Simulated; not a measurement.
Computed with an electronic-structure code on PBE0-D4/def2-TZVP structures; ΔE is electronic, products minus reactants. CCSD(T)/CBS is the MP2 limit (def2-TZVPP, def2-QZVPP) plus CCSD(T) − MP2 in def2-TZVPP, frozen cores. This one scheme is used for every species. Functionals use def2-TZVPP. HSE06 is defined as in plane-wave codes. Each species was taken in one conformer, which may not be the lowest.

`CC[SiH](O)O` → ethanol + `O[SiH]`  (silylene formation by 1,1-elimination)

```
        level  ΔE (kJ/mol)  difference from CCSD(T)/CBS
       PBE-D4        363.0                        -19.3
      BLYP-D4        351.0                        -31.3
      PBE0-D4        381.9                         -0.4
     HSE06-D4        381.3                         -1.0
      ωB97X-V        383.1                          0.8
         BLYP        329.7                        -52.6
      r2SCAN0        399.4                         17.1
        BHLYP        375.6                         -6.7
      LC-ωPBE        390.2                          7.9
MP2/CBS(def2)        407.0                         24.7
  CCSD(T)/CBS        382.3                            0
```

Largest T1 diagnostic among the species: 0.016.

The D4 term adds +16.4 kJ/mol with B3LYP and +9.0 kJ/mol with PBE0; it sums over pairs of atoms, weighted by their polarisabilities, and B3LYP, whose exchange is more repulsive, gets the larger term. From PBE to PBE0 (25 % exact exchange), in def2-TZVPP and without D4, ΔE moves by +20.2 kJ/mol. In def2-TZVPP, CCSD(T) changes the Hartree–Fock value by +5.4 kJ/mol (the triples alone add +1.0 kJ/mol) and MP2 changes it by +30.1 kJ/mol.

B3LYP here is the variant with VWN-RPA as its local correlation; programs differ in this.

CCSD(T)/CBS has its own doubt, a few kJ/mol and more with outer-core shells, so smaller differences from it don't rank the levels.

Wall-clock times of runs on species here (4 to 13 atoms): LC-wPBE/def2-TZVPP single point, 0.4 s on 4 threads; PBE-D4/def2-TZVPP single point (3 runs), 0.4 to 2.9 s each on 2 to 4 threads; HSE06-D4/def2-TZVPP single point, 4.6 s on 4 threads; CCSD(T)/def2-QZVPP single point, 8.5 s on 4 threads; MP2/def2-QZVPP single point (2 runs), 15 to 43 s each on 2 to 4 threads; PBE0-D4/def2-TZVP vibrational analysis (3 runs), 6 s to 3.3 min each on 2 to 4 threads. The processor was Arm Neoverse V2 (where recorded). Some hosts were shared, so the times are rough. The program was a development build.
